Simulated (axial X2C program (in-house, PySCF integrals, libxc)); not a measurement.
Spin–orbit effects down a group: molecules with Al, PBE0

Calculated with an axial X2C code built on PySCF integrals, spin-free (one-electron X2C) or two-component (2c: spin–orbit coupling with atomic mean-field Coulomb and Gaunt terms, which also bring small scalar terms), in Dyall basis sets with cores contracted in-house; open shells are unrestricted.

Basis sets: Al dyall-v3z, At dyall-cv3z, Br dyall-cv3z, Cl dyall-av3z, I dyall-cv3z.

```json
{"molecule": "AlCl", "spin-free state": "M_S = 0, Λ = 0", "Re (Å)": "2.155", "ωe (cm⁻¹)": "469.0", "De (eV)": "5.10", "2c state": "Ω = 0", "Re 2c (Å)": "2.155", "ωe 2c (cm⁻¹)": "468.9", "De 2c (eV)": "5.10"}
{"molecule": "AlBr", "spin-free state": "M_S = 0, Λ = 0", "Re (Å)": "2.317", "ωe (cm⁻¹)": "370.2", "De (eV)": "4.55", "2c state": "Ω = 0", "Re 2c (Å)": "2.318", "ωe 2c (cm⁻¹)": "369.7", "De 2c (eV)": "4.45"}
{"molecule": "AlI", "spin-free state": "?", "Re (Å)": "?", "ωe (cm⁻¹)": "?", "De (eV)": "?", "2c state": "?", "Re 2c (Å)": "?", "ωe 2c (cm⁻¹)": "?", "De 2c (eV)": "?"}
{"molecule": "AlAt", "spin-free state": "M_S = 0, Λ = 0", "Re (Å)": "2.645", "ωe (cm⁻¹)": "287.5", "De (eV)": "3.62", "2c state": "Ω = 0", "Re 2c (Å)": "2.668", "ωe 2c (cm⁻¹)": "275.7", "De 2c (eV)": "2.89"}
```

**Question.** Estimate the 2c Re and ωe of AlI as the mean of its neighbours in the table.

**Answer.** Re ≈ 2.493 Å, ωe ≈ 322.7 cm⁻¹. The PBE0 runs give the row below, so the estimate misses by -0.068 Å and 13.0 cm⁻¹.

```tsv
molecule	spin-free state	Re (Å)	ωe (cm⁻¹)	De (eV)	2c state	Re 2c (Å)	ωe 2c (cm⁻¹)	De 2c (eV)
AlI	M_S = 0, Λ = 0	2.558	311.4	3.90	Ω = 0	2.561	309.7	3.64
```

Each entry is the lowest single determinant of a limited PBE0 search at one distance. De goes to single-determinant-based atoms at the same level (for ions the charge split of lowest energy) and is withheld (n/a) where an atom does not fit its ground term or J level. Main or longest-lived isotopes. Some light 2c atoms are not at their ground J level, so De misses part of their lowering (0.04 eV or less). The functionals have no current term, which raises determinants with orbital currents.

Run times: 8 timed runs behind this (inputs of 2 atoms) took 1.8 to 4.5 s of wall time each (median 2.8 s), on 1 to 2 threads of various Arm Neoverse and Intel Xeon processors. The hosts were shared with other jobs.
